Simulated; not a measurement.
Results of a calculation; reference values are marked as such.
The bohrium ion Bh13+, 94 electrons, occupied as [Hg] 5f12 6p2 (not the ground configuration).

Level of theory: scalar-relativistic Kohn-Sham, r2SCAN, spin-polarised, spherical densities, finite nucleus; open shells are filled with parallel spins first (spin-orbit coupling, left out, can overturn this in heavy ions); meta-GGA in the generalised Kohn-Sham scheme; Fermi nuclear charge, rms radius 5.97 fm (estimated from 0.836 A^(1/3) + 0.57 fm) (a radial shooting solver on a logarithmic mesh with Libxc functionals).

Energy parts (hartree):
part                        energy
total                  -41434.4933
kinetic                 52864.6778
electron-nucleus      -107863.8281
Hartree                 14180.8620
exchange-correlation     -616.2049

Orbitals (lengths in bohr, moments of r in powers of bohr; <r^-3> diverges for s and p1/2):
| orbital | occ. | eigenvalue (hartree) | <r^-3> | <1/r> | <r^4> |
|---|---|---|---|---|---|
| 1s up | 1 | -6257.318 | - | 166.9 | 8.311e-08 |
| 1s down | 1 | -6257.307 | - | 166.9 | 8.311e-08 |
| 2s up | 1 | -1254.116 | - | 39.44 | 0.00001044 |
| 2s down | 1 | -1254.113 | - | 39.44 | 0.00001044 |
| 2p up | 3 | -973.7601 | 93310 | 29.47 | 0.00001161 |
| 2p down | 3 | -973.7534 | 93310 | 29.47 | 0.00001161 |
| 3s up | 1 | -338.4761 | - | 14.23 | 0.0003684 |
| 3s down | 1 | -338.4473 | - | 14.23 | 0.0003684 |
| 3p up | 3 | -262.9337 | 24110 | 11.51 | 0.0005119 |
| 3p down | 3 | -262.9018 | 24120 | 11.51 | 0.0005118 |
| 3d up | 5 | -212.3399 | 2256 | 10.43 | 0.0004083 |
| 3d down | 5 | -212.3136 | 2256 | 10.43 | 0.0004082 |
| 4s up | 1 | -100.3457 | - | 6.230 | 0.006944 |
| 4s down | 1 | -100.3258 | - | 6.228 | 0.006945 |
| 4p up | 3 | -75.78360 | 6867 | 5.203 | 0.01070 |
| 4p down | 3 | -75.76976 | 6864 | 5.202 | 0.01070 |
| 4d up | 5 | -56.41365 | 602.6 | 4.669 | 0.01306 |
| 4d down | 5 | -56.39616 | 602.5 | 4.669 | 0.01305 |
| 4f up | 7 | -37.78376 | 140.6 | 4.316 | 0.01235 |
| 4f down | 7 | -37.75439 | 140.5 | 4.316 | 0.01233 |
| 5s up | 1 | -30.90586 | - | 2.915 | 0.1057 |
| 5s down | 1 | -30.82135 | - | 2.918 | 0.1054 |
| 5p up | 3 | -22.87835 | 1873 | 2.437 | 0.1832 |
| 5p down | 3 | -22.78139 | 1877 | 2.439 | 0.1822 |
| 5d up | 5 | -15.92524 | 145.1 | 2.086 | 0.3136 |
| 5d down | 5 | -15.81679 | 145.7 | 2.091 | 0.3096 |
| 5f up | 7 | -9.39795 | 24.66 | 1.682 | 0.7168 |
| 5f down | 5 | -9.26969 | 24.93 | 1.690 | 0.7039 |
| 6s up | 1 | -11.36469 | - | 1.378 | 1.592 |
| 6s down | 1 | -11.16976 | - | 1.387 | 1.575 |
| 6p up | 2 | -8.93639 | 469.3 | 1.148 | 2.935 |
| 6p down | 0 | -8.73328 | 467.5 | 1.145 | 2.989 |

The highest occupied level is 6p up at -243.17 eV. The electron density at the nucleus is 2.566e+07 e/bohr^3 (large components only). The spin density at the nucleus is -223.0 e/bohr^3 (1s -26.3, 2s 12.3, 3s -27.3, 4s 72.3, 5s -90.1, 6s -163.9).

Run time: the run behind this needed 0.23 s (wall time) on one thread (processor not recorded).
